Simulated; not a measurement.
Single points on RhCl tetraazaporphyrin (C16H8ClN8Rh).

```yaml
crystal:
  periodic: [false, false, false]
  atoms:
    - {symbol: C, position_ang: [4.225212, 0.160304, -0.067402]}
    - {symbol: C, position_ang: [3.952642, 1.502488, -0.067110]}
    - {symbol: C, position_ang: [2.499907, 1.651172, -0.068059]}
    - {symbol: N, position_ang: [1.864751, 2.820649, -0.052746]}
    - {symbol: C, position_ang: [0.540089, 2.949365, -0.064355]}
    - {symbol: C, position_ang: [-0.163401, 4.229134, -0.058582]}
    - {symbol: C, position_ang: [-1.505612, 3.956753, -0.059910]}
    - {symbol: C, position_ang: [-1.654422, 2.504019, -0.066363]}
    - {symbol: N, position_ang: [-2.824124, 1.869090, -0.056424]}
    - {symbol: C, position_ang: [-2.952710, 0.544473, -0.072045]}
    - {symbol: C, position_ang: [-4.232362, -0.159167, -0.072785]}
    - {symbol: C, position_ang: [-3.959689, -1.501346, -0.072717]}
    - {symbol: C, position_ang: [-2.506923, -1.649988, -0.071831]}
    - {symbol: N, position_ang: [-1.871766, -2.819494, -0.055640]}
    - {symbol: C, position_ang: [-0.547101, -2.948184, -0.065740]}
    - {symbol: C, position_ang: [0.156368, -4.227893, -0.056813]}
    - {symbol: C, position_ang: [1.498625, -3.955639, -0.056431]}
    - {symbol: C, position_ang: [1.647433, -2.502928, -0.064799]}
    - {symbol: N, position_ang: [2.817034, -1.867891, -0.053045]}
    - {symbol: C, position_ang: [2.945516, -0.543276, -0.068434]}
    - {symbol: N, position_ang: [1.931917, 0.393412, -0.094022]}
    - {symbol: N, position_ang: [0.389734, -1.934923, -0.094032]}
    - {symbol: N, position_ang: [-1.939029, -0.392145, -0.096392]}
    - {symbol: N, position_ang: [-0.396676, 1.935964, -0.092528]}
    - {symbol: H, position_ang: [5.193946, -0.351284, -0.072762]}
    - {symbol: H, position_ang: [4.645211, 2.351275, -0.072566]}
    - {symbol: H, position_ang: [0.348142, 5.197879, -0.060671]}
    - {symbol: H, position_ang: [-2.354180, 4.649644, -0.062986]}
    - {symbol: H, position_ang: [-5.201207, 0.352246, -0.078434]}
    - {symbol: H, position_ang: [-4.651963, -2.350365, -0.078203]}
    - {symbol: H, position_ang: [-0.355676, -5.196324, -0.057264]}
    - {symbol: H, position_ang: [2.347500, -4.648169, -0.056800]}
    - {symbol: Rh, position_ang: [-0.003585, 0.000384, -0.003644]}
    - {symbol: Cl, position_ang: [-0.004903, -0.002436, 2.269334]}
basis:
  gaussian: {orbitals: def2-TZVP, fitting: {mean_field: def2-universal-jkfit}, initial_orbitals: start.molden}
hamiltonian: {xc: {name: B97M-V}}
scf: {omitted_lower_state_checks: [starts]}
output: {orbitals: {seedname: orbitals}}
```

The file start.molden holds the orbitals of an earlier run on this structure, at another level or in another basis.

```sh
$ dft run in.yaml --threads 2 --pin off --events-out ev --progress --plain --max-ram 32768MiB --backend cuda --devices 0, --max-vram 18GiB
```

Output, abridged:

```
Functional definition: B97M-V
2343 factors; integrals over basis functions are off by at most 1.1e0 eV
mean field evaluation 1: about -44182.2183 eV, gradient 3.5e1 eV
mean field evaluation 2: about -44183.0243 eV, gradient 8.9e-1 eV
mean field evaluation 4: about -44183.0555 eV, gradient 6.9e-1 eV
mean field evaluation 8: about -44183.0564 eV, gradient 4.5e-5 eV
mean field -44183.05636279 eV, -1623.6973729812 hartree, gradient 4.5e-5 eV, S^2 0.000000; 0 other end points of the search recorded, 0 dependent functions left out
reference -44183.05647901 eV, -1623.6973772524 hartree; 97, 97 occupied and 772, 772 virtual orbitals, 2343 factors
Total energy: -44183.05647901 eV, -1623.6973772524 hartree
Checks for a lower state left out: starts
```

Hardware: 2 threads of AMD EPYC 7R13 on a shared host and a share (18 GiB) of an NVIDIA H100 80GB HBM3. Wall time 18 s, peak host memory 1.4 GiB.

Geometry: PBE-D4/def2-SVP.

In the def2 sets Rh takes a core potential; there is no spin–orbit coupling. Single mean-field runs in def2-TZVP are fitted with def2-universal-jkfit. The restricted singlet is unstable towards broken spin symmetry in Hartree–Fock (as tested in another run); at B97M-V/def2-TZVP this wasn't settled.
